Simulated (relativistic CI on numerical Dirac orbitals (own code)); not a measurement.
# Rf⁺: q coefficients and field-shift factors

Method of calculation: Dirac-Coulomb-Breit CI, separate exchange-only KLI orbitals for each configuration, valence Slater integrals scaled by 0.85, P86 correlation energy added to each configuration, derivatives by finite differences, QED left out (own radial code, finite nucleus).

Configuration list (outside the closed core [Rn] 5f14): 6d 7s2, 6d2 7s, 6d3, 6d 7s 7p, 7s2 7p, 6d2 7p, 6d 7s 7d, 6d 7p2, 7p3. Double excitations out of closed p, d and f shells are left out; levels of such configurations are missing from the list, as are those of other unlisted configurations, and high levels can miss mixing partners.

With x = (α/α₀)² − 1 an excitation energy changes as ω = ω₀ + qx; K = 2q/ω₀ is the relative enhancement. Terms are leading LS components, so labels can repeat. The field-shift factor is F = δν/δ⟨r²⟩ for the transition from the lowest level.

Lowest level 6d 7s2 2D_3/2.

```
           Level  ω₀ (cm⁻¹)  q (cm⁻¹)  F (GHz/fm²)
   6d 7s2 2D_5/2     5232.3      2794         10.4
   6d2 7s 4F_3/2    13842.8     51070         -264
   6d2 7s 4F_5/2    15378.3     51280         -260
  7s2 7p 2P°_1/2    15937.4    -40450         69.7
   6d2 7s 4F_7/2    17798.9     52230         -252
   6d2 7s 4F_9/2    20607.5     52840         -244
   6d2 7s 4P_1/2    22718.6     51390         -258
   6d2 7s 4P_3/2    23981.5     51380         -251
   6d2 7s 4P_5/2    24103.2     51440         -258
6d 7s 7p 4F°_3/2    25879.5     11690         -207
   6d2 7s 2F_5/2    26522.1     58330         -298
   6d2 7s 2D_3/2    27386.0     58020         -293
   6d2 7s 2G_7/2    28968.4     57260         -286
```

For a near-neutral ion this model can misplace configurations by up to about 10,000 cm⁻¹ (more where the count of f electrons changes) and terms by 10 to 25 % of their spread. Rates follow the energies as ν³ (E1, M1) or ν⁵ (E2), so they and the lifetimes can be off by large factors. The fine structure of a lone outer electron comes out too small, for d and f at times inverted, and misplaced configurations move strength between like terms.

Problem. Which transition from the lowest level has the largest |K|?

Solution. 6d2 7s 4F_3/2 at 13842.8 cm⁻¹, K = 7.38.
